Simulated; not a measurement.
Isomers of CH$_{5}$BGeO, relaxed with PBE0-D4/def2-TZVP; electronic energies, one conformer each and not always the lowest. Functionals use def2-TZVPP; CBS adds triple-zeta CCSD(T) − MP2 to the MP2 limit of def2-TZVPP and def2-QZVPP.

Outer-core shells of Ge are correlated without core-valence functions. Scalar relativity is left out up to krypton. Spin–orbit coupling is left out.

**Question.** Order them by energy at frozen-core CCSD(T)/CBS, lowest first. (An estimate is asked.)
A. `B1[CH2][GeH2][O]1`
B. `O=C[BH][GeH3]`
C. `C[B]1[O][GeH2]1`
D. `[BH2][GeH]1[CH2][O]1`

**Answer.** A (0.0 kJ/mol), C (45.2 kJ/mol), B (286.2 kJ/mol), D (316.4 kJ/mol).

**Question.** How do B3LYP-D4, PBE-D4, B2PLYP, PBE0-D4 place them (kJ/mol, against `B1[CH2][GeH2][O]1`)? (Best estimate.)

**Answer.** The program gave:
```tsv
isomer	B3LYP-D4	PBE-D4	B2PLYP	PBE0-D4
`C[B]1[O][GeH2]1`	32.0	22.9	38.1	39.8
`[BH2][GeH]1[CH2][O]1`	309.2	293.1	316.5	315.2
`O=C[BH][GeH3]`	265.3	258.6	276.5	279.7
```

B3LYP here is the variant with VWN-RPA as its local correlation; programs differ in this.

Wall-clock times of runs on species here (9 atoms): PBE-D4/def2-TZVPP single point (4 runs), 3.2 to 3.9 s each; PBE0-D4/def2-TZVP vibrational analysis (4 runs), 2.4 to 3 min each. They ran on 2 threads of Arm Neoverse V1 or Arm Neoverse V2. The hosts were shared, so the times are rough. The program was a development build.
